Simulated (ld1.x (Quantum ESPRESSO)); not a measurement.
Pseudopotential generation for iridium (Ir): RRKJ, PBE, scalar-relativistic.

The input file (ld1.x (Quantum ESPRESSO) 7.5):

```
&input
   title='Ir', zed=77., rel=1, dft='PBE', iswitch=3,
   config='[Xe] 4f14 5d7 6s2 6p0',
   nld=3, rlderiv=2.60, eminld=-9.0, emaxld=5.0, deld=0.04
 /
 &inputp
   pseudotype=2, tm=.false., lloc=1,
   nlcc=.false.,
   file_pseudopw='Ir.UPF', file_wfcaegen='ae.wfc', file_wfcncgen='nc.wfc', file_beta='beta', file_chi='chi'
 /
3
5S  1  0   2.00   0.00  1.20  1.20  0.0
5D  3  2   7.00   0.00  2.40  2.40  0.0
5P  2  1   6.00   0.00  1.50  1.50  0.0
 &test
   configts(1)='5s2 5p6 5d7 6s2 6p0'
 /
```

Command:

```bash
ld1.x < Ir.in > Ir.out
```

Resulting log (shortened: banner, matrices, multipoles, cross overlaps and the repeated all-electron block are left out):

```
[... start of the log left out ...]
     Exc  =    -692.086283 Ry,    -346.043141 Ha,   -9416.313581 eV

     normalization and overlap integrals

     s(1S/1S) =  1.000000  <r> =   0.0174  <r2> =    0.0004  r(max) =   0.0108
     s(2S/2S) =  1.000000  <r> =   0.0736  <r2> =    0.0064  r(max) =   0.0620
     s(2P/2P) =  1.000000  <r> =   0.0662  <r2> =    0.0054  r(max) =   0.0514
     s(3S/3S) =  1.000000  <r> =   0.1904  <r2> =    0.0415  r(max) =   0.1749
     s(3P/3P) =  1.000000  <r> =   0.1913  <r2> =    0.0424  r(max) =   0.1749
     s(4S/4S) =  1.000000  <r> =   0.4233  <r2> =    0.2022  r(max) =   0.3990
     s(4P/4P) =  1.000000  <r> =   0.4505  <r2> =    0.2307  r(max) =   0.4195
     s(3D/3D) =  1.000000  <r> =   0.1733  <r2> =    0.0352  r(max) =   0.1414
     s(5S/5S) =  1.000000  <r> =   0.9777  <r2> =    1.0729  r(max) =   0.8880
     s(5P/5P) =  1.000000  <r> =   1.1338  <r2> =    1.4555  r(max) =   1.0062
     s(4D/4D) =  1.000000  <r> =   0.4784  <r2> =    0.2647  r(max) =   0.4247
     s(4F/4F) =  1.000000  <r> =   0.5352  <r2> =    0.3510  r(max) =   0.3940
     s(5D/5D) =  1.000000  <r> =   1.7200  <r2> =    3.5688  r(max) =   1.2920
     s(6S/6S) =  1.000000  <r> =   2.8992  <r2> =    9.6485  r(max) =   2.3838
     s(6P/6P) =  1.000000  <r> =   4.6523  <r2> =   25.8301  r(max) =   3.4684

     ------------------------ End of All-electron run ------------------------

     --------------------- Generating NC pseudopotential ---------------------

      Generating local pot.: lloc=1, matching radius rcloc =   1.5000

      Wfc   5S  rcut= 1.199  Estimated cut-off energy=       90.72 Ry
     l=   0 Node at 0.33915250
      This function has    1 nodes for 0 < r <    1.199

 %%%%%%%%%%%%%%%%%%%%%%%%%%%%%%%%%%%%%%%%%%%%%%%%%%%%%%%%%%%%%%%%%%%%%%%%%%%%%%
     Error in routine compute_phi (1):
     phi has nodes before r_c
 %%%%%%%%%%%%%%%%%%%%%%%%%%%%%%%%%%%%%%%%%%%%%%%%%%%%%%%%%%%%%%%%%%%%%%%%%%%%%%

     stopping ...
```

The run stopped because the RRKJ expansion in Bessel functions gave a pseudo-wave with a node inside its radius.

The run took about 0.65 s on one core of a shared server CPU.
